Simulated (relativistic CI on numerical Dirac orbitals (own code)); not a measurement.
Calculated at this level of theory: Dirac-Coulomb-Breit CI, KLI orbitals optimised for each configuration, QED by a radiative potential, unscaled Slater integrals (own radial code, finite nucleus).

Configuration list (outside the closed core [Kr] 4d10 4f14): 5s2 5p6 5d10, 5s2 5p6 5d9 5f, 5s2 5p6 5d9 6s, 5s2 5p6 5d9 5g, 5s2 5p5 5d10 5f, 5s2 5p6 5d9 6p, 5s2 5p5 5d10 5g, 5s 5p6 5d10 5f, 5s2 5p6 5d9 6d, 5s2 5p5 5d10 6s, 5s2 5p6 5d9 7s, 5s2 5p6 5d9 6f, 5s 5p6 5d10 5g, 5s2 5p5 5d10 6p, 5s2 5p6 5d9 7p, 5s2 5p6 5d9 6g, 5s2 5p6 5d9 7d, 5p6 5d10 5f2, 5p6 5d9 5f3, 5p6 5d9 5f2 6s, 5p6 5d9 5f2 5g, 5p5 5d10 5f3, 5p6 5d9 5f2 6p, 5p5 5d10 5f2 5g. Double excitations out of closed p, d and f shells are left out; levels of such configurations are missing from the list, as are those of other unlisted configurations, and high levels can miss mixing partners. These lack a partner that the ground configuration has and come out too high: 5s2 5p6 5d9 6d, 5s2 5p5 5d10 6s, 5s2 5p6 5d9 7s, 5s2 5p6 5d9 6f, 5s2 5p5 5d10 6p.

At this charge energies of transitions that change n are usually good to better than 1 %, and those within a shell (Δn = 0) to a few per cent.

Outline of the computed level scheme of Bh XXX. Lowest level of each configuration: 5s2 5p6 5d10 1S_0 at 0.000 eV; 5s2 5p6 5d9 5f 3P°_0 at 173.781 eV; 5s2 5p6 5d9 6s 3D_3 at 195.213 eV; 5s2 5p6 5d9 6p 3P°_2 at 240.483 eV; 5s2 5p5 5d10 5f 3D_1 at 352.680 eV; 5s2 5p6 5d9 5g 3I_7 at 370.810 eV; 5s2 5p6 5d9 6d 3P_1 at 371.056 eV.

Some strong electric-dipole decays among the lowest 45 levels: 5s2 5p6 5d9 5f 1P°_1 → 5s2 5p6 5d10 1S_0 (8.9e+12 s⁻¹); 5s2 5p6 5d9 6p 3D°_1 → 5s2 5p6 5d10 1S_0 (2.5e+12 s⁻¹); 5s2 5p6 5d9 6p 1P°_1 → 5s2 5p6 5d10 1S_0 (1.8e+12 s⁻¹); 5s2 5p6 5d9 5g 3I_7 → 5s2 5p6 5d9 5f 3H°_6 (1.2e+12 s⁻¹); 5s2 5p5 5d10 5f 3G_4 → 5s2 5p6 5d9 5f 3H°_5 (6.5e+11 s⁻¹); 5s2 5p5 5d10 5f 3G_5 → 5s2 5p6 5d9 5f 3H°_6 (5.2e+11 s⁻¹); 5s2 5p6 5d9 6p 3F°_3 → 5s2 5p6 5d9 6s 3D_2 (3.3e+11 s⁻¹); 5s2 5p6 5d9 5f 3D°_1 → 5s2 5p6 5d10 1S_0 (3.3e+11 s⁻¹).

LS names give the leading component of a level, which can be under half, so a name can repeat, a term be missing and a line seem to break the LS rules.

Cost: the calculation behind this took 5 s on one thread of Arm Neoverse V1. The host was shared, so the time is rough.
